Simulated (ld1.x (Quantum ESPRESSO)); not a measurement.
**LDA (PZ) TM dataset for Po, fully relativistic all-electron reference.**

* Element: polonium
* Generator: ld1.x (Quantum ESPRESSO) 7.5
* Type: norm-conserving Troullier–Martins (Kleinman–Bylander form)
* Functional: LDA (PZ)
* Relativity: fully relativistic
* Frozen core: [Xe]
* Valence charge: 30
* Reference configuration: 4f14 5d10 6s1.75 6p4.25
* Partial waves: 6s (bound): rc 1.45 bohr; 6p (bound): rc 1.85 bohr; 5d (bound): rc 1.15 bohr; 4f (bound): rc 0.55 bohr
* Local potential: the f channel
* Core correction: Bessel-smoothed model core inside 0.50 bohr

Open shells are filled in proportion to 2j + 1 (rel_dist='average').

Poles of the logarithmic derivatives, all-electron (AE) and pseudo (PS). Narrow ghost or core levels that the grid stepped over were put in at their known energies. s: poles at -12.6, 2.7 (AE) and -6.8, -4.3, 2.7 (PS) Ry. p1/2: poles at -9.2, 4.6 (AE) and 2.4 (PS) Ry. p3/2: poles at -7.2 (AE) and 1.1 (PS) Ry. d3/2: poles at -2.1 (AE) and -2.1 (PS) Ry. d5/2: poles at -1.8 (AE) and -1.8 (PS) Ry. f5/2: poles at 4.1 (AE) and 4.2 (PS) Ry. f7/2: poles at 4.2 (AE) and 4.2 (PS) Ry. Test radius 1.99 bohr.

* Ghost test: ghost states, extra bound levels that the all-electron valence spectrum of the same l lacks: s at -2706.9 eV, p1/2 at -2456.2 eV, p3/2 at -2324.3 eV, d5/2 at -811.8 eV, d3/2 at -778.6 eV and 4 more (other channels not judged); a true bound ghost makes a file unfit for plane-wave use (spherical-Bessel basis up to 400 Ry, 20 bohr box)
* Configuration tests: 1 of 7 tests not solved or not reliable; not counted: 4f13 5d10 6s2 6p4 (solver errors, printed error -12747 eV)

The run behind this needed 3.8 s on one thread (processor not recorded).
